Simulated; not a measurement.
Results of a calculation; reference values are marked as such.
Po3+, configuration [Xe] 4f14 5d10 6s1.75 6p1 7p0.25 (fractional occupations, a model configuration).

Level of theory: Dirac Kohn-Sham, BLYP, spin-unpolarised, spherical densities, point nucleus; open shells fill j = l - 1/2 first (a radial shooting solver on a logarithmic mesh with Libxc functionals).

Energy parts (hartree):
| part | energy |
|---|---|
| total | -22246.7763 |
| kinetic | 26151.4154 |
| electron-nucleus | -56425.5559 |
| Hartree | 8434.7011 |
| exchange-correlation | -407.3370 |

Orbitals (lengths in bohr, moments of r in powers of bohr):
orbital,occ.,eigenvalue (hartree),<r^2>
1s1/2,2,-3423.322,0.0003352
2s1/2,2,-618.1759,0.005014
2p1/2,2,-594.1724,0.003516
2p3/2,4,-503.8527,0.004694
3s1/2,2,-150.8390,0.03247
3p1/2,2,-140.0004,0.02944
3p3/2,4,-119.7080,0.03573
3d3/2,4,-102.0440,0.02715
3d5/2,6,-97.76022,0.02885
4s1/2,2,-35.91803,0.1546
4p1/2,2,-31.18769,0.1562
4p3/2,4,-26.15184,0.1867
4d3/2,4,-18.48305,0.1921
4d5/2,6,-17.54382,0.2025
4f5/2,6,-7.56879,0.2162
5s1/2,2,-7.40071,0.7336
4f7/2,8,-7.34903,0.2222
5p1/2,2,-5.73476,0.8300
5p3/2,4,-4.73300,1.007
5d3/2,4,-2.38436,1.497
5d5/2,6,-2.25572,1.597
6s1/2,1.75,-1.63212,4.142
6p1/2,1,-1.23027,5.442
6p3/2,0,-1.09514,6.572
7s1/2,0,-0.64148,18.60
6d3/2,0,-0.63817,12.77
6d5/2,0,-0.62492,13.34
7p1/2,0.25,-0.52203,24.37
7p3/2,0,-0.48542,27.87

The highest occupied level is 7p1/2 at -14.205 eV. The configuration is held as typed, so some empty levels lie below it. Summed over all electrons, <r^2> = 48.52 bohr^2, which gives a Langevin (diamagnetic) susceptibility term of -38.4 x 10^-6 cm^3/mol.

Run time: the calculation behind this needed 0.18 s of wall time on one thread (processor not recorded).
